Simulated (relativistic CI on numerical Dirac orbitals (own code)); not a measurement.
# One change at a time: Es85+

Base calculation: Dirac-Coulomb-Breit CI, KLI orbitals optimised for each configuration, QED by a radiative potential, unscaled Slater integrals.

Configurations in the expansion (outside the closed core [Ne]): 3s²3p², 3s²3p3d, 3s3p³, 3s²3d², 3p⁴, 3s3p²3d, 3p²3d², 3s3p3d², 3p³3d, 3s²3d4s, 3s²3d4p, 3s²3p4s, 3s3p3d4s, 3s²3p4p, 3p³4s, 3s3p3d4p, 3s²3p4d, 3p³4p, 3s²3p4f, 3s3p²4s, 3p²3d4s, 3p²3d4p, 3s3p²4p, 3s3p²4d, 3s3p²4f, 3s²4s², 3s²3p5s, 3s²4s4p, 3s²3p5p, 3s²3p5d, 3s²3p5f, 3s²4p², 3s²3p5g, 3s3p4s², 3s3p4s4p, 3s3p²5s. Levels of other configurations are missing.

The lowest level and the first level of each name with at least 55 % of one term (blank where a level has no safe partner in the second run):

```tsv
Level	Base (eV)	Shift (eV)
3s²3p² ³P0	0.00	0.00
3s²3p² ³P1	1510.33	+0.07
3s²3p² ¹D2	1522.51	+0.71
3s²3p3d ³F°2	1827.81	-1.41
3s²3p² ³P2	3045.44	+4.01
3s²3p² ¹S0	3075.07	+5.80
3s3p³ ³D°3	3310.55	-0.73
3s3p³ ³P°0	3321.34	+1.23
3s²3p3d ³P°0	3412.21	+0.99
3s3p²3d ⁵D0	3589.42	
3s²3p3d ³F°4	3669.44	+1.20
3s²3p3d ³D°3	3713.32	+2.56
3s²3p3d ¹P°1	3730.38	+1.87
3s3p²3d ³G5	3932.65
```

At this charge energies of transitions that change n are usually good to better than 1 %, and those within a shell (Δn = 0) to a few per cent.

Q: One thing was changed in a second run, which moved the levels as shown. Which?
A. only the first 3 configurations
B. QED terms removed
C. Breit term removed

A: A. Only the first 3 configurations. With fewer configurations the levels that remain lose their mixing partners.

LS names give the leading component of a level, which can be under half, so a name can repeat, a term be missing and a line seem to break the LS rules.

Run times: of two timed runs behind this, the shorter needed 0.09 s of wall time and the longer 2.7 s, on one thread (processor not recorded).
